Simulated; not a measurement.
Gas-phase electronic energies from the program, PBE0-D4/def2-TZVP geometries. CBS: MP2 limit from def2 TZ/QZ plus the TZ coupled-cluster correction, frozen cores. DFT in def2-TZVPP. B3LYP here is the variant with VWN-RPA as its local correlation; programs differ in this. Elements past krypton have def2 core potentials. For Ge, Te outer-core shells are correlated without core-valence functions, which leaves a few kJ/mol of doubt a bond. Scalar relativity is left out up to krypton. One conformer a species, not always the lowest.

Consider the redistribution: `[CH3][AlH][TeH]` + `N[SiH2][CH2][GeH3]` → `N[SiH2][AlH][TeH]` + `C[CH2][GeH3]`.

```csv
level,ΔE (kJ/mol),difference from CCSD(T)/CBS
r2SCAN-D4,66.6,-1.3
PBE0-D4,57.5,-10.4
B3LYP-D4,64.1,-3.8
ωB97X-V,66.1,-1.8
ωB97M-V,76.9,9.0
B2PLYP,66.9,-1.0
PBE,49.3,-18.6
PBE0,55.3,-12.6
B3LYP,60.1,-7.8
HF/def2-TZVPP,65.7,-2.2
CCSD/def2-TZVPP,66.7,-1.2
HF/def2-QZVPP,66.2,-1.7
MP2/def2-QZVPP,78.2,10.3
SCS-MP2/def2-QZVPP,72.9,5.0
HF/CBS(def2),66.3,-1.6
CCSD/CBS(def2),68.0,0.1
CCSD(T)/CBS,67.9,0
```

Largest T1 diagnostic among the species: 0.012.

The D4 term adds +4.0 kJ/mol with B3LYP and +2.2 kJ/mol with PBE0; it sums over pairs of atoms, weighted by their polarisabilities, and B3LYP, whose exchange is more repulsive, gets the larger term. From PBE to PBE0 (25 % exact exchange), in def2-TZVPP and without D4, ΔE moves by +6.0 kJ/mol.

CCSD(T)/CBS has its own doubt, a few kJ/mol and more with outer-core shells, so smaller differences from it don't rank the levels.

Wall-clock times of runs on species here (8 to 13 atoms): PBE0-D4/def2-TZVPP single point (4 runs), 1.9 to 3.4 s each on 2 to 4 threads; wB97X-V/def2-TZVPP single point (4 runs), 5.5 to 9 s each on 2 to 4 threads; CCSD(T)/def2-QZVPP single point, 23 s on one NVIDIA H100 GPU, with 2 threads; CCSD(T)/def2-TZVPP single point (4 runs), 76 s to 3.9 min each on 2 to 4 threads. They ran on AMD EPYC 7R13 or Arm Neoverse V2. The hosts and some GPUs were shared, and the program was a development build.
